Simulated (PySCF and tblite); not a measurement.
The numbers below are computed, except where a source is named.
System: C₇H₇O (charge +1), numbered as in [H]/[O+:1]=[CH:2]\[c:3]1[cH:4][cH:5][cH:6][cH:7][cH:8]1.

For the rotation about the C3–C2 bond (torsion C4–C3–C2–O1 from 0° to 180°, rising): electronic barrier 20.91 kcal/mol, zero-point change -0.90 kcal/mol, thermal and entropy terms at 400 K a further 0.21 kcal/mol (symmetry numbers apart). The minimum is Cs, the saddle Cs. Geometries: GFN2-xTB; energies: revPBE/pcSseg-1 + D3(BJ); zero-point and thermal terms from GFN2-xTB harmonic modes (soft modes blended into free rotors). Rates follow Eyring's equation with the number of equivalent paths and no tunnelling. Run with tblite and PySCF.

(1) How many equivalent paths lead out of the minimum?

(2) Work out the rate at 400 K.

The ion is treated without a counter-ion.

## Answers

(1) 2: the symmetry number of the minimum is 1, that of the saddle displaced along its mode 1, and the displaced saddle is chiral while the minimum is not, which doubles the count.

(2) ΔG‡ = 20.22 kcal/mol; k_B T/h = 8.3×10¹² s⁻¹; exp(−ΔG‡/RT) = 9×10⁻¹²; times 2 gives k = 148 s⁻¹. Wigner's tunnelling factor for the 336i cm⁻¹ mode would be 1.06.

Timing: the run behind this (15 atoms in its input) took 72 s of wall time on one thread of Arm Neoverse V1, with a peak memory of 0.67 GiB. The host was shared, so the time is rough.
